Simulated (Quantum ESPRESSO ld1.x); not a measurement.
The einsteinium ion Es+, 98 electrons, occupied as [Rn] 5f11 7s1.

All-electron calculation, scalar-relativistic Kohn-Sham, revPBE, spin-unpolarised, spherical densities, point nucleus. Program: ld1.x of Quantum ESPRESSO 7.5.

Energy parts (eV):
| part | energy |
|---|---|
| total | -920600.5 |
| kinetic | 1124766.8 |
| electron-nucleus | -2368874.2 |
| Hartree | 338229.7 |
| exchange-correlation | -14722.7 |

Orbitals (lengths in bohr, moments of r in powers of bohr; r(90%) holds 90 % of the orbital's charge):
orbital,occ.,eigenvalue (eV),r(90%)
1s,2,-139386,0.0227
2s,2,-26826.8,0.0801
2p,6,-21607.1,0.0799
3s,2,-6932.32,0.194
3p,6,-5509.60,0.207
3d,10,-4424.66,0.195
4s,2,-1843.68,0.405
4p,6,-1381.09,0.446
4d,10,-967.797,0.471
4f,14,-547.153,0.476
5s,2,-426.253,0.813
5p,6,-278.739,0.930
5d,10,-138.124,1.10
6s,2,-64.8806,1.82
6p,6,-31.2331,2.37
5f,11,-11.1994,1.87
7s,1,-9.3135,5.19
6d,0,-6.2171,4.89
7p,0,-5.0728,7.41

The highest occupied level is 7s at -9.314 eV. For comparison, the ionisation energy in NIST's Atomic Spectra Database is 12.2 eV (semi-empirical). In exact Kohn-Sham theory the highest level is minus the ionisation energy, but local and semilocal functionals leave it too shallow, through self-interaction and a potential that decays too fast; potentials with the right tail come closer. The density falls to 0.001 e/bohr^3 at r = 4.38 bohr.

Beside tabulated values, note that spin-unpolarised runs miss the spin-polarisation part of the exchange energy of open shells, and scalar-relativistic runs lack spin-orbit coupling.

The run behind this took 0.79 s of wall time on one thread (processor not recorded).
